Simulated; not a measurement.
Calculated with an electronic-structure code (gas phase, PBE0-D4/def2-TZVP geometries, no zero-point term in ΔE). CCSD(T)/CBS is the MP2 limit (def2-TZVPP, def2-QZVPP) plus CCSD(T) − MP2 in def2-TZVPP, frozen cores. This one scheme is used for every species. Functionals use def2-TZVPP. For Ge outer-core shells are correlated without core-valence functions, which leaves a few kJ/mol of doubt a bond. Scalar relativity is left out up to krypton. Each species was taken in one conformer, which may not be the lowest.

`O[SiH2][CH2][GeH2][OH]` + `C#COC` → `C#[C][GeH2][OH]` + `COC[SiH2]O`  (formal exchange of groups at a Ge–C bond)

| level | ΔE (kcal/mol) | difference from CCSD(T)/CBS |
| --- | --- | --- |
| r2SCAN-D4 | 6.9 | 2.5 |
| PBE0-D4 | 7.8 | 3.4 |
| ωB97M-V | 5.8 | 1.4 |
| B2PLYP | 4.9 | 0.5 |
| PBE | 7.3 | 2.9 |
| r2SCAN | 6.8 | 2.4 |
| PBE0 | 7.4 | 3.0 |
| MP2/def2-TZVPP | 4.8 | 0.4 |
| MP2/def2-QZVPP | 5.2 | 0.8 |
| SCS-MP2/def2-QZVPP | 3.4 | -1.0 |
| CCSD(T)/CBS | 4.4 | 0 |

Largest T1 diagnostic among the species: 0.012.

In def2-TZVPP, CCSD(T) changes the Hartree–Fock value by +1.0 kcal/mol (the triples alone add +0.2 kcal/mol) and MP2 changes it by +2.0 kcal/mol. The D4 term adds +0.8 kcal/mol with B3LYP and +0.4 kcal/mol with PBE0; it sums over pairs of atoms, weighted by their polarisabilities, and B3LYP, whose exchange is more repulsive, gets the larger term.

B3LYP here is the variant with VWN-RPA as its local correlation; programs differ in this.

CCSD(T)/CBS has its own doubt, a few kJ/mol and more with outer-core shells, so smaller differences from it don't rank the levels.

Wall times of runs on species here (8 to 13 atoms): PBE0-D4/def2-TZVPP single point (4 runs), 2.8 to 3.8 s each on 2 to 4 threads, plus one NVIDIA H100 GPU for one of the runs; PBE0-D4/def2-TZVP vibrational analysis (2 runs), 2.4 to 2.7 min each on 2 to 4 threads. They ran on various AMD EPYC and Arm Neoverse processors (where recorded). Some hosts and some GPUs were shared, and the program was a development build.
